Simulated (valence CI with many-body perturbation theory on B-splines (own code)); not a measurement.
The numbers below are computed, except where a source is named.
## Db¹⁰⁰⁺: input, log and results

Level of theory: relativistic CI+MBPT: three valence electrons over a frozen Dirac-Fock core [He], radial functions for each j: 6 s, 6 p, 5 d, 3 f, 1 g, with the one-electron correlation potential Σ1 (screened to all orders), the two-electron term Σ2, the three-electron term Σ3, Breit, model QED; selected single and double excitations, second order for the rest, scaled by the run's own slope (own B-spline code, finite nucleus).

Command, and the settings that its task file holds:

```sh
python run_cv.py task.json out
```

```
atom Db  Z=105  mass_number=268  rms_radius_fm=5.9599
core [He]
valence 2s2 2p1
avg = 1
basis = S
breit = 1
cap = 10000
capref = 1200
cscale = 1
de = -88.408
dress = 0
eps = 2e-08
extrap = 1
h = 0.27
hh = 1
l2 = 3
lcore = 6
maxit = 60
n2 = 5
natural = 1
nlev = 20
nno = [3, 3, 3, 2, 1]
nroot = 26
nsp = [3, 3, 2, 1, 0]
pt2 = 1
qed = 1
rpa = 1
s1 = 1
s2 = 1
s3 = 1
screen = 1
tol = 2e-05
whole = 1
```

It took 5.4 s on 1 thread of Intel(R) Xeon(R) Platinum 8488C (Sapphire Rapids), on a shared host.

Log. The first blocks belong to the next ion, which gives the ionisation energy. Fields: 2J, parity (1 odd), roots, reference size, generating configurations, candidates as configurations/state functions, variational space P, stored matrix elements, Davidson steps; e2 is the range of second-order energies in hartree. The first line gives the box (bohr), its intervals, the orbitals and the steps of their self-consistent field. Window is the range of levels sought, series limit the energy at which the first omitted orbital would enter, core excitation an estimate of the first excitation out of the core, left out the lowest levels not solved, and shifts from estimates the range by which levels moved from their first estimate, all in cm⁻¹.

```
rmax 0.6 intervals 50 orbitals 36 references ['2s2 2p', '2s 2p2', '2p3'] scf 2 t 0.4
2J=0 par=0 roots 2 ref 15 generators 2 cand 92/92 P 107/107 nnz 0 it 0
   second order: generators 3 cand 0/0 e2 -0.00000 -0.00000
2J=0 par=1 roots 2 ref 11 generators 2 cand 73/73 P 84/84 nnz 0 it 0
   second order: generators 4 cand 0/0 e2 -0.00000 -0.00000
2J=2 par=1 roots 2 ref 28 generators 2 cand 188/188 P 215/215 nnz 0 it 0
2J=2 par=1 roots 2 ref 28 generators 2 cand 1/1 P 216/216 nnz 0 it 0
   second order: generators 2 cand 0/0 e2 -0.00000 -0.00000
reference levels 291, estimated 143, window 210776479 1/cm; series limit 308311956, core excitation 1064414016
2J=1 par=1 roots 7 ref 32 generators 6 cand 89/116 P 1657/2430 nnz 0 it 4
2J=1 par=1 roots 7 ref 32 generators 6 cand 73/91 P 1679/2468 nnz 0 it 4
   second order: generators 10 cand 72/80 e2 -0.00000 -0.00000
2J=1 par=0 roots 8 ref 34 generators 7 cand 103/127 P 1694/2506 nnz 8e+05 it 3
2J=1 par=0 roots 8 ref 34 generators 7 cand 84/98 P 1712/2536 nnz 8.2e+05 it 3
   second order: generators 11 cand 66/68 e2 -0.00000 -0.00000
2J=3 par=1 roots 6 ref 47 generators 7 cand 445/833 P 1503/2985 nnz 1.2e+06 it 4
2J=3 par=1 roots 6 ref 47 generators 8 cand 389/811 P 1527/3035 nnz 1.2e+06 it 3
   second order: generators 11 cand 489/1041 e2 -0.00000 -0.00000
2J=3 par=0 roots 5 ref 45 generators 6 cand 564/1105 P 1460/2934 nnz 1.2e+06 it 4
2J=3 par=0 roots 5 ref 45 generators 6 cand 373/716 P 1486/2985 nnz 1.2e+06 it 3
   second order: generators 8 cand 347/665 e2 -0.00000 -0.00000
2J=5 par=0 roots 3 ref 39 generators 4 cand 533/1304 P 1390/3023 nnz 1.3e+06 it 4
2J=5 par=0 roots 3 ref 39 generators 4 cand 335/819 P 1422/3104 nnz 1.3e+06 it 3
   second order: generators 6 cand 303/738 e2 -0.00000 -0.00000
2J=5 par=1 roots 2 ref 36 generators 2 cand 383/841 P 1354/2981 nnz 1.3e+06 it 4
2J=5 par=1 roots 2 ref 36 generators 3 cand 337/817 P 1377/3046 nnz 1.3e+06 it 3
   second order: generators 4 cand 314/752 e2 -0.00000 -0.00000
left out: unestimated 344197262, estimated 230121075, shifts from estimates -0 to 4
operators 0.1
```

The Davidson iterations converged.

No measured spectrum was set against this ion. As an estimate, large intervals hold to a few tenths of a per cent, small ones and those within an open d or f shell to about a per cent.

| Quantity | Value |
| --- | --- |
| Valence energy | -4996.572 hartree |
| Ionisation energy | 44514 eV (NIST: 44500 ± 500 eV (theoretical)) |
| Reference configurations for the orbitals | 2s2 2p, 2s 2p2, 2p3 |
| Radial orbitals | 36 |
| Box radius | 0.5779 bohr |
| Largest variational space | 3104 |
| Lowest levels | (2s^2 2p1/2) J=1/2 0, (2s 2p1/2^2) J=1/2 503, (2s^2 2p3/2) J=3/2 8024, (2s 2p1/2 2p3/2) J=3/2 [a] 8368, (2s 2p1/2 2p3/2) J=5/2 8408, (2s 2p1/2 2p3/2) J=3/2 [b] 8542, (2s 2p1/2 2p3/2) J=1/2 8546, (2p1/2^2 2p3/2) J=3/2 9050, (2s 2p3/2^2) J=5/2 16417, (2s 2p3/2^2) J=1/2 16602, (2s 2p3/2^2) J=3/2 16604, (2p1/2 2p3/2^2) J=3/2 16983, (2p1/2 2p3/2^2) J=5/2 16998, (2p1/2 2p3/2^2) J=1/2 17103 eV |

Levels are named by their leading jj configuration (3d3/2^4 stands for four electrons in 3d with j = 3/2), which in mixed levels can hold well under half, so a name can repeat and another be missing. Letters in brackets count levels of one name in rising energy.
